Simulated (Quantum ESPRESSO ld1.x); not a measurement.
The protactinium ion Pa4+, configuration [Xe] 4f14 5d10 5f1 6s1.75 6p6 7s0.25 (fractional occupations, a model configuration). Method: non-relativistic Kohn-Sham, PBE, spin-unpolarised, spherical densities, point nucleus; relativity is left out, which matters for an element this heavy; computed with ld1.x of Quantum ESPRESSO 7.5.

Normalised radial functions P(r) = r R(r), r in bohr:

r	5p	5d
0.001208	0.0026	0.0000
0.001921	0.0064	0.0001
0.00308	0.0155	0.0003
0.004938	0.0365	0.0011
0.007853	0.0806	0.0040
0.01259	0.1652	0.0144
0.02002	0.2888	0.0462
0.0321	0.3848	0.1329
0.05146	0.2461	0.3061
0.08185	-0.2477	0.4751
0.1312	-0.5191	0.2837
0.2104	0.2935	-0.4343
0.3346	0.6929	-0.5812
0.5364	-0.7468	0.5855
0.8531	-1.2779	1.2320
1.368	-0.4018	0.5782
2.193	-0.0269	0.0782
3.487	-0.0002	0.0021
5.591	0.0000	0.0000
8.892	0.0000	0.0000

5p: eigenvalue -222.61 eV, 3 radial nodes at r = 0.0667, 0.186, 0.435 bohr, <r> = 0.803 bohr, 90 % of the charge inside 1.14 bohr. 5d: eigenvalue -139.10 eV, 2 radial nodes at r = 0.162, 0.438 bohr, <r> = 0.896 bohr, 90 % of the charge inside 1.30 bohr.

Time and hardware: the calculation behind this took 0.68 s on one thread of Intel Xeon at 2.6 GHz. The host was shared with other jobs, which can slow a run.
